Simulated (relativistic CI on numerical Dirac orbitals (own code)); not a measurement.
## Sensitivity of the levels of Ds11+ to α and to the nuclear radius

Method of calculation: Dirac-Coulomb-Breit CI, KLI orbitals optimised for each configuration, derivatives by finite differences, unscaled Slater integrals, QED left out (own radial code, finite nucleus).

Configurations in the expansion (outside the closed core [Xe] 4f14 5d10): 5f13 6s2 6p6, 5f14 6s2 6p5, 5f13 6s2 6p5 6d, 5f14 6s2 6p4 6d, 5f14 6s 6p6, 5f14 6s2 6p4 7s, 5f13 6s2 6p5 6f, 5f12 6s2 6p6 6d. Levels of other configurations are missing.

With x = (α/α₀)² − 1 an excitation energy changes as ω = ω₀ + qx; K = 2q/ω₀ is the relative enhancement. Terms are leading LS components, so labels can repeat. The field-shift factor is F = δν/δ⟨r²⟩ for the transition from the lowest level.

Lowest level 5f14 6s2 6p5 2P°_3/2.

```csv
Level,ω₀ (cm⁻¹),q (cm⁻¹),F (GHz/fm²)
5f13 6s2 6p6 2F°_7/2,153843,-208000,172
5f13 6s2 6p6 2F°_5/2,196699,-172700,197
5f14 6s2 6p5 2P°_1/2,351226,655200,-1150
5f14 6s2 6p4 6d 4D_3/2,372689,17860,133
5f14 6s2 6p4 6d 4D_5/2,378260,21640,134
5f14 6s2 6p4 6d 4P_1/2,380278,22100,114
5f14 6s2 6p4 6d 4F_7/2,386643,19280,134
5f14 6s2 6p4 6d 2D_3/2,411239,19840,149
5f14 6s2 6p4 6d 2F_7/2,412344,47430,168
5f14 6s2 6p4 6d 4F_9/2,414542,47220,172
5f14 6s2 6p4 6d 2P_1/2,425292,61960,29.7
5f14 6s2 6p4 6d 2D_5/2,452676,45310,192
5f14 6s2 6p4 6d 2P_3/2,462347,29910,262
5f14 6s2 6p4 6d 2D_5/2,473858,39410,177
5f13 6s2 6p5 6d 4D_7/2,522339,-190700,305
5f13 6s2 6p5 6d 4P_5/2,531943,-193600,436
5f13 6s2 6p5 6d 2G_7/2,533150,-186300,305
5f13 6s2 6p5 6d 4G_9/2,535032,-187500,306
5f13 6s2 6p5 6d 2P_3/2,537332,-188800,330
5f13 6s2 6p5 6d 2F_5/2,540449,-188200,348
5f13 6s2 6p5 6d 2H_11/2,541785,-189000,306
5f13 6s2 6p5 6d 4D_7/2,543419,-186200,305
5f13 6s2 6p5 6d 2I_13/2,543883,-191100,308
```

At this charge transitions that keep the count of f electrons are usually good to a few per cent. Levels and lines within the n = 5 or 6 shells can be off by up to 10 % or somewhat more, and those that change n by about 2 %, since core polarisation is missing. Levels that differ in their count of f electrons can be misplaced by several ten thousand cm⁻¹, since the correlation energy of f electrons is missing or only estimated; rates across such gaps can be off by orders of magnitude. The computed lowest level isn't the tabulated ground level, which NIST ASD gives as 5f13 2F°7/2; for such ions that label comes from theory and may be the wrong one.

(1) Which transition from the lowest level has the largest |K|?

Answers

(1) 5f14 6s2 6p5 2P°_1/2 at 351226 cm⁻¹, K = 3.73.
